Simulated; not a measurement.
Question: Ionisation of the americium ion Am2+, [Rn] 5f7, to [Rn] 5f6 as the strength of local exchange is varied. Calculated with a radial shooting solver on a logarithmic mesh with Libxc functionals: scalar-relativistic Kohn-Sham, Slater X-alpha exchange (alpha = 2/3 is LDA exchange), no correlation, spin-polarised, spherical densities, finite nucleus; open shells are filled with parallel spins first (spin-orbit coupling, left out, can overturn this in heavy ions); Fermi nuclear charge, rms radius 5.9048 fm.

| alpha | E(Am2+) (hartree) | exchange (hartree) | IE (eV) | -e of the level emptied (eV) | <r> of it (bohr) |
|---|---|---|---|---|---|
| 0.667 | -30340.9820 | -475.5373 | 22.828 | 16.221 (5f) | 1.314 |
| 0.769 | -30414.4181 | -549.6506 | 25.343 | 18.492 (5f) | 1.276 |
| 0.827 | -30456.2589 | -591.9559 | 26.836 | 19.856 (5f) | 1.257 |
| 0.874 | -30490.2085 | -626.3240 | 28.077 | 20.998 (5f) | 1.242 |
| x | -30346.0158 | -480.6118 | 22.996 | 16.371 (5f) | 1.312 |

Which alpha was used in the last row?

Answer: alpha = 0.674. NIST Atomic Spectra Database: 21.7 +/- 0.4 eV (semi-empirical). The central value is not met in this range of alpha. Open shells are spherical and high-spin; term and fine-structure splittings are not resolved. Spin-orbit splitting is averaged out at the scalar-relativistic level.

Time and hardware: 10 timed runs behind this needed 0.41 to 0.44 s of wall time each (median 0.41 s), on one thread (processor not recorded).
